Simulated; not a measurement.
Computed with an electronic-structure code on PBE0-D4/def2-TZVP structures; ΔE is electronic, products minus reactants. CCSD(T)/CBS is the MP2 limit (def2-TZVPP, def2-QZVPP) plus CCSD(T) − MP2 in def2-TZVPP, frozen cores. This one scheme is used for every species. DFT in def2-TZVPP. B3LYP here is the variant with VWN-RPA as its local correlation; programs differ in this. Each species was taken in one conformer, which may not be the lowest. Close contacts that the SMILES don't draw, and that count in the energies: H···Al 1.99 Å in `[AlH2][SiH2][SiH]1C[SiH2]1`.

`[AlH2][SiH3]` + `N[SiH]1C[SiH2]1` → `[AlH2][SiH2][SiH]1C[SiH2]1` + NH₃  (formal exchange of groups at the Si–H bond)

`[AlH2][SiH3]`:

Z-matrix (Å, degrees):
```
Si
Al 1 2.457
H 1 1.490 2 113.4
H 1 1.492 2 110.7 3 -121.0
H 1 1.492 2 110.6 3 120.9
H 2 1.589 1 121.5 3 0.3
H 2 1.589 1 119.5 3 -179.7
```

`N[SiH]1C[SiH2]1`:

Cartesian coordinates in Å:
```
N -0.453 1.649 1.054
Si -0.591 0.542 -0.245
C 0.995 -0.332 -0.770
Si -0.116 -1.626 0.083
H -1.095 1.605 1.827
H -0.107 2.584 0.910
H -1.441 0.946 -1.397
H 1.902 -0.070 -0.228
H 1.186 -0.457 -1.834
H -0.658 -2.701 -0.784
H 0.378 -2.139 1.383
```

`[AlH2][SiH2][SiH]1C[SiH2]1`:

Cartesian coordinates in Å:
```
Al -2.000 0.472 -0.421
Si -0.045 0.439 -1.934
Si 1.556 -0.019 -0.333
C 0.859 -1.281 0.922
Si 0.411 0.430 1.553
H -2.804 1.827 -0.221
H -2.617 -0.926 0.020
H -0.051 -0.593 -3.013
H 0.280 1.755 -2.552
H 3.036 0.058 -0.428
H 1.629 -1.748 1.538
H 0.104 -2.000 0.615
H -1.051 0.777 1.297
H 0.692 0.808 2.957
```

NH₃:

```xyz
4

N    -0.254   -0.101   -0.068
H    -0.311    0.588    0.671
H     0.368   -0.832    0.255
H     0.198    0.345   -0.857
```

| level | ΔE (kJ/mol) | difference from CCSD(T)/CBS |
| --- | --- | --- |
| B2PLYP | 14.6 | 17.7 |
| PBE | -12.9 | -9.8 |
| r2SCAN | -6.5 | -3.4 |
| B3LYP | 21.8 | 24.9 |
| CCSD/def2-TZVPP | 9.3 | 12.4 |
| CCSD(T)/def2-TZVPP | -0.5 | 2.6 |
| HF/def2-QZVPP | 54.3 | 57.4 |
| MP2/def2-QZVPP | -0.9 | 2.2 |
| HF/CBS(def2) | 54.4 | 57.5 |
| CCSD/CBS(def2) | 6.7 | 9.8 |
| CCSD(T)/CBS | -3.1 | 0 |

Largest T1 diagnostic among the species: 0.014.

In def2-TZVPP, CCSD(T) changes the Hartree–Fock value by −53.7 kJ/mol (the triples alone add −9.8 kJ/mol) and MP2 changes it by −52.9 kJ/mol. From PBE to PBE0 (25 % exact exchange), in def2-TZVPP and without D4, ΔE moves by +5.7 kJ/mol. The D4 term adds −16.9 kJ/mol with B3LYP and −9.3 kJ/mol with PBE0; it sums over pairs of atoms, weighted by their polarisabilities, and B3LYP, whose exchange is more repulsive, gets the larger term.

CCSD(T)/CBS has its own doubt, a few kJ/mol and more with outer-core shells, so smaller differences from it don't rank the levels.

Wall-clock times of runs on species here (4 to 14 atoms): PBE0-D4/def2-TZVPP single point (4 runs), 0.46 to 4.1 s each on 2 to 4 threads; CCSD(T)/def2-QZVPP single point (2 runs), 3.9 to 10 s each on 2 threads, plus one NVIDIA H100 GPU for one of the runs; PBE0-D4/def2-TZVP relaxation (4 runs), 2.4 to 36 s each on 2 to 4 threads; MP2/def2-QZVPP single point (2 runs), 21 to 26 s each on 2 to 4 threads; PBE0-D4/def2-TZVP vibrational analysis (3 runs), 7.5 s to 2.1 min each on 2 threads; CCSD(T)/def2-TZVPP single point (4 runs), 1.6 s to 8.1 min each on 2 to 4 threads. They ran on various AMD EPYC and Intel Xeon processors (where recorded). Some hosts and some GPUs were shared with other jobs. The program was a development build.
